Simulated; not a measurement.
The same ligand exchange along the group F, Cl, Br.

Isolated molecules relaxed with PBE0-D4/def2-TZVP; ΔE leaves out vibrations. CCSD(T)/CBS adds triple-zeta CCSD(T) − MP2 to the extrapolated MP2 energy (def2 sets, frozen cores). This one scheme is used for every species. DFT in def2-TZVPP. B3LYP here is the variant with VWN-RPA as its local correlation; programs differ in this. For Br outer-core shells are correlated without core-valence functions, which leaves a few kJ/mol of doubt a bond. Scalar relativity is left out up to krypton. One conformer a species, not always the lowest.

```csv
reaction,MP2/CBS(def2) (kJ/mol),PBE-D4 (kJ/mol),B3LYP-D4 (kJ/mol),CCSD(T)/CBS(def2) (kJ/mol)
`CN(C)[Si]F` + NH₃ → `CN(C)[Si]N` + H–F,83,85,91,86
`CN(C)[Si]Cl` + NH₃ → `CN(C)[Si]N` + HCl,56,57,53,52
`CN(C)[Si]Br` + NH₃ → `CN(C)[Si]N` + HBr,59,58,52,54
```

Largest T1 diagnostic: 0.013, for `CN(C)[Si]F`.

Wall times of runs on species here: PBE0-D4/def2-TZVP vibrational analysis (8 runs), 1.2 s to 3.4 min each. They ran on 2 to 4 threads of various AMD EPYC and Arm Neoverse processors (where recorded). Some shared hosts; development build.
